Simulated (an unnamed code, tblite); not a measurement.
Spin states of FeCl naphthalocyanine (C₄₈H₂₄ClFeN₈), formally d⁵, each relaxed with PBE-D4/def2-SVP in the unnamed code. Electronic energies in the gas phase.

The xTB rows come from tblite. Single mean-field runs in def2-TZVP are fitted with def2-universal-jkfit.

Quartet geometry:

```xyz
82

C     6.699   -4.669    3.904
C     6.473   -5.631    2.881
C     5.492   -5.419    1.926
C     4.689   -4.239    1.942
C     3.679   -4.014    0.964
C     2.938   -2.845    1.037
C     3.164   -1.880    2.062
C     4.136   -2.067    3.033
C     4.920   -3.254    2.988
C     5.940   -3.510    3.954
C     2.213   -0.803    1.826
N     2.146    0.267    2.601
C     1.267    1.236    2.396
N     0.319    1.325    1.392
C    -0.381    2.506    1.564
N    -1.373    2.979    0.826
C    -1.847    2.327   -0.223
N    -1.423    1.111   -0.732
C    -2.203    0.810   -1.835
N    -2.132   -0.257   -2.614
C    -1.257   -1.228   -2.406
N    -0.299   -1.310   -1.410
C     0.392   -2.499   -1.574
N     1.387   -2.969   -0.839
C     1.857   -2.319    0.214
N     1.442   -1.097    0.714
C    -0.141   -3.221   -2.721
C     0.194   -4.440   -3.290
C    -0.534   -4.878   -4.432
C    -0.240   -6.120   -5.072
C    -0.953   -6.540   -6.184
C    -2.000   -5.734   -6.712
C    -2.315   -4.522   -6.118
C    -1.605   -4.054   -4.972
C    -1.923   -2.809   -4.358
C    -1.190   -2.414   -3.249
C    -3.179    1.870   -2.049
C    -4.174    2.040   -2.999
C    -4.978    3.213   -2.937
C    -6.018    3.455   -3.884
C    -6.796    4.600   -3.817
C    -6.572    5.562   -2.793
C    -5.571    5.363   -1.855
C    -4.747    4.198   -1.890
C    -3.717    3.987   -0.931
C    -2.952    2.835   -1.025
C     0.129    3.213    2.732
C    -0.229    4.415    3.322
C     0.480    4.839    4.481
C     0.167    6.067    5.138
C     0.862    6.475    6.266
C     1.909    5.668    6.794
C     2.242    4.469    6.184
C     1.551    4.014    5.021
C     1.888    2.784    4.389
C     1.177    2.405    3.260
H     7.483   -4.847    4.656
H     7.084   -6.547    2.850
H     5.316   -6.162    1.132
H     3.493   -4.749    0.167
H     4.299   -1.314    3.818
H     6.113   -2.763    4.744
H     1.006   -5.053   -2.871
H     0.571   -6.742   -4.662
H    -0.710   -7.501   -6.664
H    -2.558   -6.077   -7.596
H    -3.124   -3.896   -6.526
H    -2.730   -2.176   -4.755
H    -4.337    1.287   -3.785
H    -6.190    2.709   -4.675
H    -7.593    4.769   -4.558
H    -7.194    6.469   -2.752
H    -5.393    6.108   -1.064
H    -3.531    4.722   -0.133
H    -1.041    5.028    2.903
H    -0.643    6.690    4.727
H     0.606    7.426    6.758
H     2.455    6.002    7.689
H     3.053    3.844    6.590
H     2.694    2.150    4.785
Fe    0.198    0.142   -0.177
Cl    1.670    1.192   -1.489
```

Sextet geometry:

```xyz
82

C     1.239   -8.014   -4.023
C    -0.053   -8.338   -3.524
C    -0.797   -7.388   -2.841
C    -0.290   -6.073   -2.620
C    -1.045   -5.093   -1.913
C    -0.493   -3.837   -1.729
C     0.806   -3.511   -2.230
C     1.567   -4.438   -2.921
C     1.031   -5.742   -3.131
C     1.764   -6.746   -3.830
C     1.058   -2.124   -1.843
N     2.183   -1.478   -2.128
C     2.473   -0.260   -1.683
N     1.726    0.522   -0.824
C     2.413    1.694   -0.570
N     2.053    2.683    0.240
C     0.907    2.715    0.910
N    -0.140    1.822    0.821
C    -1.135    2.204    1.698
N    -2.295    1.595    1.915
C    -2.636    0.431    1.374
N    -1.866   -0.376    0.559
C    -2.575   -1.523    0.261
N    -2.166   -2.566   -0.453
C    -0.985   -2.635   -1.056
N    -0.033   -1.641   -1.149
C    -3.887   -1.458    0.904
C    -4.954   -2.341    0.935
C    -6.112   -1.988    1.688
C    -7.247   -2.849    1.759
C    -8.368   -2.500    2.497
C    -8.405   -1.265    3.202
C    -7.322   -0.401    3.156
C    -6.150   -0.725    2.409
C    -5.031    0.156    2.359
C    -3.926   -0.217    1.612
C    -0.719    3.419    2.397
C    -1.335    4.195    3.365
C    -0.648    5.341    3.861
C    -1.224    6.180    4.860
C    -0.546    7.290    5.341
C     0.745    7.614    4.842
C     1.337    6.822    3.870
C     0.673    5.671    3.351
C     1.277    4.849    2.356
C     0.580    3.744    1.896
C     3.673    1.683   -1.313
C     4.715    2.592   -1.392
C     5.841    2.272   -2.205
C     6.946    3.164   -2.334
C     8.039    2.844   -3.125
C     8.076    1.609   -3.830
C     7.020    0.716   -3.730
C     5.879    1.009   -2.926
C     4.791    0.095   -2.815
C     3.711    0.442   -2.020
H     1.820   -8.775   -4.565
H    -0.461   -9.348   -3.682
H    -1.797   -7.637   -2.454
H    -2.045   -5.331   -1.521
H     2.566   -4.175   -3.300
H     2.764   -6.492   -4.214
H    -4.910   -3.295    0.389
H    -7.215   -3.805    1.212
H    -9.234   -3.178    2.540
H    -9.300   -0.998    3.785
H    -7.348    0.555    3.701
H    -5.045    1.112    2.903
H    -2.335    3.934    3.742
H    -2.225    5.928    5.244
H    -1.008    7.925    6.112
H     1.274    8.497    5.231
H     2.337    7.070    3.482
H     2.276    5.086    1.961
H     4.676    3.542   -0.837
H     6.915    4.120   -1.787
H     8.883    3.545   -3.211
H     8.948    1.364   -4.455
H     7.046   -0.241   -4.275
H     4.809   -0.867   -3.349
Fe   -0.309    0.327   -0.591
Cl   -1.221    1.290   -2.341
```

Run but left out: HF/STO-3G, HF/def2-SVP, BHLYP-D4/def2-TZVP, MP2/def2-SVP (quartet: ⟨S²⟩ 4.33 to 13.09, where a pure state has 3.75).

The doublet was relaxed too but is left out (⟨S²⟩ 1.31 to 11.05, where a pure state has 0.75); at PBE0-D4/def2-TZVP it lies 0.58 eV above the lowest shown.

Estimate which spin state lies lowest at each of these levels, and by how much: GFN1-xTB; GFN2-xTB; PBE-D4/def2-TZVP; r2SCAN-D4/def2-TZVP; PBE0-D4/def2-TZVP.


| level | sextet − quartet (kJ/mol) | lowest of these |
| --- | --- | --- |
| GFN1-xTB | 149.3 | quartet |
| GFN2-xTB | 116.8 | quartet |
| PBE-D4/def2-TZVP | 53.1 | quartet |
| r2SCAN-D4/def2-TZVP | 8.9 | quartet |
| PBE0-D4/def2-TZVP | 3.0 | quartet |

Change of the sextet − quartet gap on mixing in exact exchange, in kJ/mol: PBE to PBE0 (25 % exact exchange) -50.1. The xTB methods have no term that favours high spin, so they put low spin too low.

```
  state  donor atoms  mean metal–ligand distance (Å)  range (Å)
quartet            5                           2.022  1.97–2.23
 sextet            5                           2.088  2.06–2.20
```

⟨S²⟩ at PBE0-D4/def2-TZVP: quartet 3.79 (pure 3.75), sextet 8.76 (pure 8.75).

Wall times with 82 atoms in the input: PBE-D4/def2-TZVP single point in the unnamed code (2 runs), 25 to 36 s each on one NVIDIA H100 GPU, with 11 threads; r2SCAN-D4/def2-TZVP single point in the unnamed code (2 runs), 33 to 46 s each on one NVIDIA H100 GPU, with 11 threads; PBE0-D4/def2-TZVP single point in the unnamed code (2 runs), 61 to 66 s each on one NVIDIA H100 GPU, with 11 threads; PBE-D4/def2-SVP relaxation in the unnamed code (2 runs), 92 to 99 s each on one NVIDIA H100 GPU, with 11 threads. They ran on 11 threads of AMD EPYC 7R13, plus one NVIDIA H100 GPU. The times give a sense of scale, and aren't a controlled comparison. The hosts were shared, so the times are rough. The unnamed code was a development build.
